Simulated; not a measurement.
Reactions of `OC[SiH2][SeH]`.

Computed with an electronic-structure code on PBE0-D4/def2-TZVP structures; ΔE is electronic, products minus reactants. CCSD(T)/CBS is the MP2 limit (def2-TZVPP, def2-QZVPP) plus CCSD(T) − MP2 in def2-TZVPP, frozen cores. This one scheme is used for every species. DFT in def2-TZVPP. B3LYP here is the variant with VWN-RPA as its local correlation; programs differ in this. Open shells (•) are unrestricted, without spin–orbit coupling. For Br, Se outer-core shells are correlated without core-valence functions, which leaves a few kJ/mol of doubt a bond. Scalar relativity is left out up to krypton. One conformer a species, not always the lowest.

| reaction | B3LYP-D4 (kcal/mol) | CCSD/CBS(def2) (kcal/mol) | HF/CBS(def2) (kcal/mol) |
| --- | --- | --- | --- |
| `OC[SiH2][SeH]` + H₂S → `OC[SiH2]S` + H₂Se | -0.2 | 0.4 | 0.1 |
| `OC[SiH2][SeH]` + `O=CO` → `O=CO[SiH2]CO` + H₂Se | -6.0 | -5.8 | -8.9 |
| `OC[SiH2][SeH]` + H–F → `F[SiH2][SeH]` + CH₃OH | -36.6 | -36.3 | -42.6 |
| `OC[SiH2][SeH]` → `[CH2]O`• + `[SiH2][SeH]`• | 73.9 | 79.1 | 55.7 |
| `OC[SiH2][SeH]` + HCl → `OC[SiH2]Cl` + H₂Se | -9.8 | -9.0 | -11.0 |
| `OC[SiH2][SeH]` → `OC[SeH]` + `[SiH2]` | 73.6 | 75.3 | 71.9 |
| `OC[SiH2][SeH]` + HCl → `ClC[SiH2][SeH]` + H₂O | -9.5 | -10.8 | -8.2 |
| `OC[SiH2][SeH]` + HBr → `OC[SiH2]Br` + H₂Se | -9.1 | -9.1 | -10.1 |
| `OC[SiH2][SeH]` + H₂S → `SC[SiH2][SeH]` + H₂O | -11.8 | -13.6 | -9.0 |
| `OC[SiH2][SeH]` + HCl → `Cl[SiH2][SeH]` + CH₃OH | -25.6 | -26.0 | -28.9 |

Question: Give the CCSD(T)/CBS values in the same order. (Estimate.)

Answer: the program gave: 0.3, -5.5, -35.5, 80.7, -8.8, 76.0, -11.3, -9.0, -14.3, -25.7 kcal/mol.

Largest T1 diagnostic: 0.016, for `[CH2]O`•.

Wall times of runs on species here (2 to 12 atoms): PBE0-D4/def2-TZVPP single point (21 runs), 0.15 to 4.3 s each on 2 to 4 threads; CCSD(T)/def2-QZVPP single point (9 runs), 0.75 s to 8 min each on 2 threads; MP2/def2-QZVPP single point (12 runs), 3.6 to 27 s each on 2 to 4 threads; PBE0-D4/def2-TZVP vibrational analysis (19 runs), 0.8 s to 4.2 min each on 2 to 4 threads. They ran on various AMD EPYC and Arm Neoverse processors (where recorded). Some hosts were shared, and the program was a development build.
